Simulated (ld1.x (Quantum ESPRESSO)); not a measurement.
Rb (Z = 37): PAW pseudisation with PBE, scalar-relativistic reference atom.

```
Element                 : rubidium (Rb)
Generator               : ld1.x (Quantum ESPRESSO) 7.5
Type                    : PAW
Functional              : PBE
Relativity              : scalar-relativistic
Frozen core             : [Ar] 3d10
Valence charge          : 9
Reference configuration : 4s2 4p6 4d0 5s0.75 5p0 (charge +0.25)
Partial waves           : 4s (bound): rcut 1.90, rcutus 2.10 bohr; 5s (bound): rcut 1.90, rcutus 2.10 bohr; 4p (bound): rcut 2.30, rcutus 2.95 bohr; 5p (bound, empty): rcut 2.30, rcutus 2.95 bohr; 4d (bound, empty): rcut 3.20, rcutus 4.45 bohr; 4d channel at 1.8 Ry: rcut 3.20, rcutus 4.45 bohr
Local potential         : all-electron potential smoothed inside 2.30 bohr (lloc = -1)
Core correction         : Bessel-smoothed model core inside 1.30 bohr
Augmentation charge     : PSQ, inside the norm-conserving radii
```

All-electron outer shells of the reference configuration (PBE, scalar-relativistic, ld1.x):

| shell | level (eV) | outermost node (bohr) | outermost maximum (bohr) |
| --- | --- | --- | --- |
| 3p | -226.16 | 0.19 | 0.44 |
| 3d | -105.25 | – | 0.39 |
| 4s | -33.17 | 0.62 | 1.25 |
| 4p | -17.23 | 0.64 | 1.42 |
| 5s | -3.15 | 1.78 | 4.16 |
| 5p | -1.47 | 2.19 | 5.84 |
| 4d | -0.73 | 0.70 | 5.02 |

Calculated quality:

| Item | Value |
| --- | --- |
| Largest excitation error | -721 meV (all-electron minus pseudo) for 4s1 4p6 4d0 5s1 5p0, out of 7 test configurations |
| Lowest eigenvalue of the overlap operator | -3.59 (p channel); it is negative, so in a basis up to 400 Ry S is not positive definite and the file is unfit for use |
| Density cutoff estimated by the generator | 94 Ry |

The ghost test of this file was not conclusive. Its overlap operator is not positive definite in a basis up to 400 Ry (lowest eigenvalue s -1.26, p -3.59), so the file is unfit for use: the generalised eigenproblem breaks down once the basis is large enough, and its test numbers describe a broken file.

Generation and tests took about 2.5 s on one core of a shared server CPU.
